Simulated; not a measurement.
Geometry optimisation, RKS B3LYP/def2-SVP.

Input file:

```yaml
crystal:
  periodic: [false, false, false]
  atoms:
    - { symbol: "N", position_ang: [1.0507, -1.7007, 0.3592] }
    - { symbol: Sn, position_ang: [0.6483, 0.212, -0.4427] }
    - { symbol: O, position_ang: [-0.3563, 1.3293, 0.964] }
    - { symbol: C, position_ang: [-1.1725, 1.0109, 0.0377] }
    - { symbol: F, position_ang: [-1.6845, 2.0899, -0.6918] }
    - { symbol: F, position_ang: [-2.199, 0.1375, 0.5194] }
    - { symbol: H, position_ang: [1.6058, -2.171, -0.3488] }
    - { symbol: H, position_ang: [0.1163, -2.1226, 0.3853] }
    - { symbol: H, position_ang: [2.0798, 1.1685, -0.7994] }
basis:
  gaussian: { orbitals: def2-SVP }
hamiltonian:
  xc: b3lyp
relax:
  f_tol: 0.015
  max_steps: 40
```

Run as:

```bash
$ dft run input.yaml --threads 2 --pin off --max-ram 3072MiB --backend cpu --events-out ev --progress --plain --runs-dir out
```

Problem. Where does it end, and by what steps?

Solution. The run ended unconverged. After 39 steps the energy has fallen by 1.963 eV; F5 moved furthest, 1.45 Å. Parted: Sn2–O3, Sn2–C4.

```json
{"step": "0", "energy less start (eV)": "0.0000", "largest force component (eV/Å)": "2.990", "accepted": "yes"}
{"step": "2", "energy less start (eV)": "-0.6435", "largest force component (eV/Å)": "1.545", "accepted": "yes"}
{"step": "4", "energy less start (eV)": "-1.1375", "largest force component (eV/Å)": "1.502", "accepted": "yes"}
{"step": "6", "energy less start (eV)": "-1.5855", "largest force component (eV/Å)": "2.799", "accepted": "yes"}
{"step": "8", "energy less start (eV)": "-1.7513", "largest force component (eV/Å)": "1.449", "accepted": "yes"}
{"step": "10", "energy less start (eV)": "-1.8718", "largest force component (eV/Å)": "0.976", "accepted": "yes"}
{"step": "12", "energy less start (eV)": "-1.9012", "largest force component (eV/Å)": "0.702", "accepted": "yes"}
{"step": "14", "energy less start (eV)": "-1.9208", "largest force component (eV/Å)": "0.391", "accepted": "yes"}
{"step": "16", "energy less start (eV)": "-1.9282", "largest force component (eV/Å)": "0.362", "accepted": "yes"}
{"step": "18", "energy less start (eV)": "-1.9375", "largest force component (eV/Å)": "0.822", "accepted": "yes"}
{"step": "20", "energy less start (eV)": "-1.9433", "largest force component (eV/Å)": "0.469", "accepted": "yes"}
{"step": "22", "energy less start (eV)": "-1.9475", "largest force component (eV/Å)": "0.277", "accepted": "yes"}
{"step": "24", "energy less start (eV)": "-1.9537", "largest force component (eV/Å)": "0.161", "accepted": "yes"}
{"step": "26", "energy less start (eV)": "-1.9450", "largest force component (eV/Å)": "1.202", "accepted": "no"}
{"step": "28", "energy less start (eV)": "-1.9552", "largest force component (eV/Å)": "0.517", "accepted": "yes"}
{"step": "30", "energy less start (eV)": "-1.9580", "largest force component (eV/Å)": "0.075", "accepted": "yes"}
{"step": "32", "energy less start (eV)": "-1.9597", "largest force component (eV/Å)": "0.056", "accepted": "yes"}
{"step": "34", "energy less start (eV)": "-1.9606", "largest force component (eV/Å)": "0.046", "accepted": "yes"}
{"step": "36", "energy less start (eV)": "-1.9615", "largest force component (eV/Å)": "0.129", "accepted": "yes"}
{"step": "38", "energy less start (eV)": "-1.9625", "largest force component (eV/Å)": "0.181", "accepted": "yes"}
{"step": "39", "energy less start (eV)": "-1.9632", "largest force component (eV/Å)": "0.184", "accepted": "yes"}
```

```xyz
9
Properties=species:S:1:pos:R:3
N 1.327 -1.975 -0.088
Sn 1.193 -0.502 -1.505
O -0.746 1.374 -0.151
C -1.781 1.645 0.346
F -2.332 2.834 0.367
F -2.577 0.809 0.967
H 1.855 -1.916 0.781
H 0.803 -2.845 -0.134
H 2.346 0.530 -0.599
```

Run time: 2.7 min on 2 threads of Arm Neoverse V1, with other jobs on the host, peak memory 0.28 GiB.
